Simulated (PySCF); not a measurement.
tetrasilane (H10Si4), singlet, at a GFN2-xTB geometry; WB97X/6-31G (PySCF).

Starting point, a job that works:

Here is a job for PySCF.
```python
from pyscf import gto, scf, dft

mol = gto.Mole()
mol.atom = '''
    Si    2.12583184   -0.97992047    0.95213831
    Si    1.08981859    0.98375056    0.30426897
    Si   -0.75044984    0.70364371   -1.09076116
    Si   -2.44442748   -0.60418660   -0.21378814
    H     3.28463556   -0.80359186    1.82955270
    H     1.19310244   -1.85202856    1.67198931
    H     2.60001803   -1.74488376   -0.20450490
    H     2.07880162    1.89236712   -0.29930356
    H     0.65736030    1.72312849    1.50366285
    H    -0.28813097    0.11273720   -2.35935737
    H    -1.29524875    2.00357968   -1.51659198
    H    -2.96034576   -0.04672178    1.03956982
    H    -3.60309509   -0.77983848   -1.09151795
    H    -1.95792107   -1.95076868    0.10048935
'''
mol.basis = '6-31g'
mol.verbose = 4
mol.build()

mf = dft.RKS(mol)
mf.xc = 'wb97x'
mf.kernel()
mf.analyze()
```

It converges to -1163.75279 Eh.

Edit:
```diff
 mf = dft.RKS(mol)
-mf.xc = 'wb97x'
+mf.xc_code = 'wb97x'
 mf.kernel()
```

### Question
What happens when this is run?

### Answer
The functional was set on a name that is no attribute, so the default LDA ran. The run ends without an error, but with the wrong result: -1159.06111 Eh against -1163.75279 Eh for the correct input (4.69 Eh). Signs: functional in use LDA,VWN in place of wb97x.

Edit:
```diff
-    H     3.28463556   -0.80359186    1.82955270
```

### Question
Predict the outcome of the edited job.

### Answer
The line of atom 5 (H) was lost. The program stops before any SCF cycle: `RuntimeError: Electron number 65 and spin 0 are not consistent`.

Edit:
```diff
 mol.basis = '6-31g'
+mol.charge = 1
 mol.build()
```

### Question
What happens when this is run?

### Answer
The charge was typed as 1. The program stops before any SCF cycle: `RuntimeError: Electron number 65 and spin 0 are not consistent`.

Edit:
```diff
-    H     0.65736030    1.72312849    1.50366285
+H     1.02494985    1.09465725    0.48417805
```

### Question
What happens when this is run?

### Answer
Atom 9 was placed far too close to atom 2. The run ends without an error, but with the wrong result: -1152.27839 Eh against -1163.75279 Eh for the correct input (11.47 Eh). Signs: nuclear repulsion 354.03 Eh in place of 323.71 Eh.
